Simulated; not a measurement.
W I, 74 electrons, occupied as [Xe] 4f14 5d4 6s2 (the NIST ground configuration). Calculated with a radial shooting solver on a logarithmic mesh with Libxc functionals: Dirac Kohn-Sham, PBEsol, spin-unpolarised, spherical densities, point nucleus; open shells fill j = l - 1/2 first.

Spin-orbit splittings of the eigenvalues, e(l+1/2) - e(l-1/2), with zeta = 2 splitting/(2l+1) and mean radii in bohr:

shell  occ.  splitting (eV)  zeta (eV)  <r> j=l-1/2  <r> j=l+1/2
2p        6            1352      901.4      0.06366      0.07162
3p        6           292.3      194.9       0.1906       0.2054
3d       10           63.59      25.43       0.1797       0.1842
4p        6           67.84      45.23       0.4546       0.4880
4d       10           12.50      4.999       0.5049       0.5163
4f       14           2.238     0.6394       0.6033       0.6130
5p        6           9.825      6.550        1.178        1.284
5d        4          0.7137     0.2855        2.040        2.143

Cost: the run behind this took 0.18 s on one thread of Arm Neoverse V2. The host was shared, so the time is rough.
